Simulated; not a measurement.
`C#[C][GaH][Cl]` + H₂Se → `C#C[SeH]` + `[Cl][GaH2]`  (substitution at a C–Ga bond)

Calculated with an electronic-structure code (gas phase, PBE0-D4/def2-TZVP geometries, no zero-point term in ΔE). CCSD(T)/CBS is the MP2 limit (def2-TZVPP, def2-QZVPP) plus CCSD(T) − MP2 in def2-TZVPP, frozen cores. Functionals use def2-TZVPP. For Ga, Se outer-core shells are correlated without core-valence functions, which leaves a few kJ/mol of doubt a bond. Scalar relativity is left out up to krypton. Each species was taken in one conformer, which may not be the lowest.

```
         species  RPA@PBE/def2-TZVPP energy (Eh)
`C#[C][GaH][Cl]`                     -2460.75542
            H₂Se                     -2401.44234
      `C#C[SeH]`                     -2477.54947
    `[Cl][GaH2]`                     -2384.61661
```

Question: Work out ΔE.

Answer: ΔE = (-2477.54947) + (-2384.61661) − (-2460.75542) − (-2401.44234) = 0.03168 Eh = +0.86 eV. CCSD(T)/CBS gives +0.88 eV.

Largest T1 diagnostic among the species: 0.013.

Leaving LDA and LC-ωPBE aside and taking each functional with its dispersion term where it has one, the values, not all of them listed here, spread over 0.14 eV, from revPBE-D4 to BHLYP-D4. From PBE to PBE0 (25 % exact exchange), in def2-TZVPP and without D4, ΔE moves by +0.05 eV.

Wall-clock times of runs on species here (3 to 6 atoms): revPBE-D4/def2-TZVPP single point (4 runs), 0.45 to 1.1 s each; PBE0-D4/def2-TZVP vibrational analysis (4 runs), 4.5 to 39 s each. They ran on 2 to 4 threads of various AMD EPYC and Arm Neoverse processors (where recorded). Some hosts were shared with other jobs. The program was a development build.
